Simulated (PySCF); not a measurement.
**Structure revision by computed shifts**

A compound C3H10O3Si2 gives the data below (simulated from a calculation) and was assigned the structure `C[SiH2]O[Si@@H](C)C(=O)O`.

¹³C{¹H} NMR (computed): δ 253.9 (C), 76.2 (CH2), 51.2 (CH3).

¹H NMR (600 MHz, computed): δ 4.94 (s, 2H), 4.18 (s, 2H), 4.15 (s, 3H), 3.92 (s, 3H).

- PBE0/pcSseg-1 with gauge-including orbitals
- structure optimised with GFN2-xTB
- run in PySCF
- one averaged value for each set of equivalent atoms, relativity neglected, no solvent, a single conformation

Scale: ¹H and ¹³C against TMS (reference shieldings calculated alike).

Q: Compare with the shifts computed for the proposed structure, pairing carbons in order of shift.

A: Structure with atom numbers: `[CH3:1][SiH2:2][O:3][Si@@H:4]([CH3:5])[C:6](=[O:7])[OH:8]`. Each H is labelled by its parent atom.

| atom | computed for proposal | given list | difference |
| --- | --- | --- | --- |
| C6 | 188.6 | 253.9 | -65.3 |
| C1 | 0.0 | 76.2 | -76.2 |
| C5 | -0.2 | 51.2 | -51.4 |

The rms difference is 65.1 ppm and the largest -76.2 ppm at C1 (methyl carbon bonded to Si). The carbon types in order of shift don't match either: C, CH3, CH3 for the proposal against C, CH2, CH3 in the data. The proposal doesn't fit.

Q: Which isomer fits?

A: `CO[SiH2]OCC(=O)[SiH3]`.

- Carbon types of the structure: 1 × C, 1 × CH2, 1 × CH3, leaving 5 H on heteroatoms.
- δC 253.9: carbonyl carbon.
- δC 76.2: sp3 CH2 bonded to O, α to a carbonyl; deshielded by the electronegative neighbour.
- δC 51.2: methyl carbon bonded to O; the inductive effect lowers its shielding.
- δH 3.92: hydrogen on a methyl carbon bonded to O; its carbon carries O, hence the downfield position.

Other isomers checked: [SiH3]O[SiH]1OCCCO1 (rms 107.4 ppm).

The shifts were computed for this structure.

Shifts are as computed. Against solution values, carbons near 30 ppm lie about +3 ppm off and those near 130 ppm about +5 ppm. Of 1211 compounds with measured shifts, 218 miss one by over three times the rms of a fit or turn the order of signals round; such compounds aren't used in these exercises. Multiplicities follow the n + 1 count of equivalent neighbours, as no J values were calculated; m marks all less simple cases, F and P coupling included.

Timing: 3 timed runs behind this (PBE0/pcSseg-1 NMR shielding; inputs of 18 atoms) took 38 s to 1.8 min of wall time each, on one thread of various Arm Neoverse and Intel Xeon processors. The hosts were shared, so the times are rough.
